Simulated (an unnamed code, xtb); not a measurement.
# C3H12BPSi: 7 structures ranked

7 gas-phase structures of C3H12BPSi, from a drawn sample of its isomers (lower ones may exist). Each was relaxed with GFN2-xTB; where two conformers were screened, the lower at r2SCAN-D4/def2-SVP//GFN2-xTB is listed:

A. `CCCBP[SiH3]`, a singlet
B. `CC[C@H]([SiH3])BP`, a singlet
C. `CCB(C)P[SiH3]`, a singlet
D. `BP[SiH2]CCC`, a singlet
E. `[BH3-][P@@H+]1CC[C@@H]1[SiH3]`, a singlet
F. `CC(C)BP[SiH3]`, a singlet
G. `[BH3-][P@@H+]1[C@H](C)[C@@H]1[SiH3]`, a singlet

Problem. Estimate their order in r2SCAN-D4/def2-SVP//GFN2-xTB energy at these geometries, lowest first.

Solution. Calculated order at r2SCAN-D4/def2-SVP//GFN2-xTB: C (0.000), A (0.503), F (0.568), D (0.624), B (0.735), E (1.383), G (1.642) eV.

Energies above the lowest of each column, in eV; the last columns are at r2SCAN-D4/def2-SVP geometries and were run for some of them only (a dash: not run or not comparable):

```
structure  GFN2-xTB  HF/STO-3G  r2SCAN-D4/def2-SVP//GFN2-xTB  r2SCAN-D4/def2-SVP  CCSD(T)/def2-SVP + ΔMP2/def2-TZVPP
        C     0.142      0.000                         0.000               0.000                               0.000
        A     0.000      0.376                         0.503               0.495                               0.451
        F     0.036      0.503                         0.568               0.546                               0.499
        D     0.062      0.441                         0.624               0.592                                   –
        B     0.346      0.658                         0.735               0.715                                   –
        E     0.235      1.099                         1.383                   –                                   –
        G     0.700      2.014                         1.642                   –                                   –
```

CCSD(T)/def2-SVP + ΔMP2/def2-TZVPP puts C lowest of those it was run on; GFN2-xTB picks A. Flexible structures stand in one conformer each, not always the lowest. C keeps a small imaginary mode. Frequencies (GFN2-xTB) were run for A, C, F alone. ΔMP2 is the change of the MP2 energy from the smaller to the larger basis.

Over these structures GFN2-xTB departs from r2SCAN-D4/def2-SVP//GFN2-xTB by 0.276 eV on average once a common shift is removed. The r2SCAN-D4/def2-SVP//GFN2-xTB energy: about 2.2 s on a shared host (unnamed code, xtb 6.7.1).

Hardware used for the timed runs behind this: 4 threads of Arm Neoverse V1. The machines were shared, and the unnamed code was a development build.
